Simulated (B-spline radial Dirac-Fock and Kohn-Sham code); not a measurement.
Md⁵³⁺: scattering cross sections and density moments

System: mendelevium as Md⁵³⁺, configuration [Kr] 4d10 4f2.

These are calculated numbers from a radial atomic solver; the model is configuration-average Dirac-Fock orbitals.

```
Sum of ⟨r⟩                          : 8.176 bohr
Sum of ⟨r²⟩                         : 2.092 bohr²
Sum of ⟨1/r⟩                        : 841.12 per bohr
Langevin diamagnetic susceptibility : -1.66 × 10⁻⁶ cm³/mol
Lamb shielding (α²/3)Σ⟨1/r⟩         : 14930 ppm
```

Coherent scattering is the Thomson cross section weighted by f₀², without anomalous dispersion; incoherent scattering is Klein-Nishina weighted by S. The Lamb formula is the non-relativistic shielding expression. Electron correlation is left out. A dash stands where the photon energy is too low for the impulse approximation behind that column.

```
hν (keV)  coherent (b)  incoherent (b)  incoherent per electron (b)
       2          1520               –                            –
       5          1456               –                            –
  8.0478          1348               –                            –
      20         824.3           5.750                        0.120
      30         541.8           8.756                        0.182
     100         103.8           16.02                        0.334
     200         32.95           16.21                        0.338
    1000         1.732           9.863                        0.205
```

Incoherent scattering overtakes coherent scattering between 200 and 1000 keV.
